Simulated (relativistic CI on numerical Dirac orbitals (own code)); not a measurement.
**Sensitivity of the levels of Th⁶⁴⁺ to α and to the nuclear radius**

Method of calculation: Dirac-Coulomb-Breit CI, separate exchange-only KLI orbitals for each configuration, derivatives by finite differences, unscaled Slater integrals, QED left out (own radial code, finite nucleus).

CI space (outside the closed core [Ne]): 3s2.3p6.3d8, 3s2.3p5.3d9, 3s2.3p4.3d10, 3s.3p6.3d9, 3p6.3d10, 3s.3p5.3d10, 3s2.3p6.3d7.4s, 3s2.3p6.3d7.4p. Levels of other configurations are missing.

With x = (α/α₀)² − 1 an excitation energy changes as ω = ω₀ + qx; K = 2q/ω₀ is the relative enhancement. Terms are leading LS components, so labels can repeat. The field-shift factor is F = δν/δ⟨r²⟩ for the transition from the lowest level.

Lowest level 3s2.3p6.3d8 3F_4.

```
            Level  ω₀ (cm⁻¹)   q (cm⁻¹)  F (GHz/fm²)
 3s2.3p6.3d8 1D_2      96124       9710        0.367
 3s2.3p6.3d8 1S_0     313856      34790          4.8
 3s2.3p6.3d8 3F_3    1364460  1.432e+06         89.3
 3s2.3p6.3d8 3P_2    1466040  1.438e+06         89.9
 3s2.3p6.3d8 1G_4    1513063  1.418e+06         90.9
 3s2.3p6.3d8 3P_1    1525448  1.452e+06         91.5
 3s2.3p6.3d8 3F_2    2803392  2.866e+06          178
 3s2.3p6.3d8 3P_0    3060657  2.883e+06          182
3s2.3p5.3d9 3F°_4    5207000  1.706e+06          190
3s2.3p5.3d9 1D°_2    5314915  1.723e+06          190
3s2.3p5.3d9 3D°_3    5484692  1.736e+06          195
3s2.3p5.3d9 1P°_1    5599022  1.747e+06          175
3s2.3p5.3d9 3D°_2    6733058  3.145e+06          281
```

At this charge energies of transitions that change n are usually good to better than 1 %, and those within a shell (Δn = 0) to a few per cent.

Q: Which transition from the lowest level has the largest |K|?

A: 3s2.3p6.3d8 3F_3 at 1364460 cm⁻¹, K = 2.1.
